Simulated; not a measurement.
Lv, configuration [Rn] 5f14 6d10 7s2 7p4 (a chosen configuration; the ground configuration is not known). All-electron calculation, Dirac Kohn-Sham, PBE, spin-unpolarised, spherical densities, finite nucleus; open shells fill j = l - 1/2 first; Fermi nuclear charge, rms radius 6.12 fm (estimated from 0.836 A^(1/3) + 0.57 fm). Program: a radial shooting solver on a logarithmic mesh with Libxc functionals. Some entries of the table are withheld. Estimate them.

| orbital | occ. | eigenvalue (hartree) | <1/r> (bohr^-1) |
|---|---|---|---|
| 1s1/2 | 2 | -7753.343 | 204.4 |
| 2s1/2 | 2 | -1604.049 | 55.60 |
| 2p1/2 | 2 | (1) | 57.02 |
| 2p3/2 | 4 | (2) | 30.00 |
| 3s1/2 | 2 | -433.6186 | 19.22 |
| 3p1/2 | 2 | -415.5092 | (3) |
| 3p3/2 | 4 | -296.4207 | (4) |
| 3d3/2 | 4 | -266.6751 | 12.19 |
| 3d5/2 | 6 | -247.3276 | 11.21 |
| 4s1/2 | 2 | -126.2972 | 8.117 |
| 4p1/2 | 2 | -117.0889 | 8.097 |
| 4p3/2 | 4 | -82.75301 | 5.671 |
| 4d3/2 | 4 | -68.16073 | 5.504 |
| 4d5/2 | 6 | -62.85075 | 5.154 |
| 4f5/2 | 6 | (5) | 4.946 |
| 4f7/2 | 8 | (6) | 4.816 |
| 5s1/2 | 2 | -34.10709 | 3.751 |
| 5p1/2 | 2 | (7) | 3.667 |
| 5p3/2 | 4 | (8) | 2.730 |
| 5d3/2 | 4 | -13.52190 | 2.532 |
| 5d5/2 | 6 | -12.13343 | 2.387 |
| 6s1/2 | 2 | -6.87547 | 1.701 |
| 6p1/2 | 2 | -5.25273 | 1.598 |
| 5f5/2 | 6 | -4.66757 | 2.045 |
| 5f7/2 | 8 | -4.35423 | 1.991 |
| 6p3/2 | 4 | -2.95019 | 1.196 |
| 6d3/2 | 4 | -1.02756 | 0.9574 |
| 6d5/2 | 6 | -0.82405 | 0.8889 |
| 7s1/2 | 2 | -0.73817 | 0.6607 |
| 7p1/2 | 2 | (9) | 0.5476 |
| 7p3/2 | 2 | (10) | 0.3651 |

Answer. 
(1) 2p1/2 eigenvalue (hartree): -1569.976
(2) 2p3/2 eigenvalue (hartree): -1080.532
(3) 3p1/2 <1/r> (bohr^-1): 19.46
(4) 3p3/2 <1/r> (bohr^-1): 12.29
(5) 4f5/2 eigenvalue (hartree): -43.75800
(6) 4f7/2 eigenvalue (hartree): -42.17741
(7) 5p1/2 eigenvalue (hartree): -29.86102
(8) 5p3/2 eigenvalue (hartree): -19.77587
(9) 7p1/2 eigenvalue (hartree): -0.35742
(10) 7p3/2 eigenvalue (hartree): -0.13166

The run behind this took 0.2 s (wall time) on one thread (processor not recorded).
